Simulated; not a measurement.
Pr3+, configuration [Xe] 4f2.

Method: non-relativistic Kohn-Sham, TPSS, spin-polarised, spherical densities, point nucleus; open shells are filled with parallel spins first (spin-orbit coupling, left out, can overturn this in heavy ions); meta-GGA in the generalised Kohn-Sham scheme; relativity is left out, which matters for an element this heavy; computed with a radial shooting solver on a logarithmic mesh with Libxc functionals.

Energy parts (eV):
total: -242788.56
kinetic: 242711.67
electron-nucleus: -573551.86
Hartree: 93700.79
exchange-correlation: -5649.16

Orbitals (lengths in bohr, moments of r in powers of bohr):
| orbital | occ. | eigenvalue (eV) | <r^2> |
|---|---|---|---|
| 1s up | 1 | -39758.28 | 0.0008848 |
| 1s down | 1 | -39758.28 | 0.0008848 |
| 2s up | 1 | -6229.619 | 0.01421 |
| 2s down | 1 | -6229.619 | 0.01421 |
| 2p up | 3 | -5896.883 | 0.01062 |
| 2p down | 3 | -5896.883 | 0.01062 |
| 3s up | 1 | -1368.175 | 0.09399 |
| 3s down | 1 | -1367.575 | 0.09393 |
| 3p up | 3 | -1223.597 | 0.08884 |
| 3p down | 3 | -1223.020 | 0.08877 |
| 3d up | 5 | -955.4029 | 0.07250 |
| 3d down | 5 | -954.9367 | 0.07243 |
| 4s up | 1 | -294.9907 | 0.4795 |
| 4s down | 1 | -293.3820 | 0.4794 |
| 4p up | 3 | -240.5087 | 0.5118 |
| 4p down | 3 | -238.8490 | 0.5117 |
| 4d up | 5 | -144.9701 | 0.6011 |
| 4d down | 5 | -143.2310 | 0.6018 |
| 5s up | 1 | -62.1078 | 2.642 |
| 5s down | 1 | -61.2835 | 2.676 |
| 5p up | 3 | -46.9407 | 3.240 |
| 5p down | 3 | -46.2691 | 3.289 |
| 4f up | 2 | -33.6949 | 1.168 |
| 4f down | 0 | -32.0480 | 1.210 |

The highest occupied level is 4f up at -33.695 eV. Summed over all electrons, <r^2> = 38.82 bohr^2, which gives a Langevin (diamagnetic) susceptibility term of -30.7 x 10^-6 cm^3/mol. Virial ratio -V/T = 2.00032. The spin density at the nucleus is 0.128 e/bohr^3 (1s 0.001, 2s -0.040, 3s -1.102, 4s -0.018, 5s 1.286). The density falls to 0.001 e/bohr^3 at r = 3.45 bohr. The electron density at the nucleus is 1.458e+05 e/bohr^3. Spin moment in Bohr magnetons: 2. For comparison, the ionisation energy in NIST's Atomic Spectra Database is 38.98 eV (semi-empirical). In exact Kohn-Sham theory the highest level is minus the ionisation energy, but local and semilocal functionals leave it too shallow, through self-interaction and a potential that decays too fast; potentials with the right tail come closer.

Time and hardware: the calculation behind this needed 0.22 s (wall time) on one thread (processor not recorded).
